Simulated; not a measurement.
The numbers below are computed, except where a source is named.
Removal energies from the bohrium ion Bh7+, [Rn] 5f14, by Delta-SCF beside the eigenvalue of the level emptied. Level of theory: scalar-relativistic Kohn-Sham, PBE, spin-polarised, spherical densities, finite nucleus; Fermi nuclear charge, rms radius of each element as measured or else 0.836 A^(1/3) + 0.57 fm (a radial shooting solver on a logarithmic mesh with Libxc functionals). Open shells are filled with parallel spins first.

removed from	final configuration	Delta-SCF (eV)	-eigenvalue (eV)
5f	[Rn] 5f13	134.12	122.78
6p	[Hg] 5f14 6p5	135.50	127.31
6s	[Xe] 4f14 5d10 5f14 6s1 6p6	192.96	183.44
5d	[Xe] 4f14 5d9 5f14 6s2 6p6	305.07	292.70

Run times: 5 timed runs behind this took 0.42 to 0.45 s of wall time each (median 0.43 s), on one thread (processor not recorded).
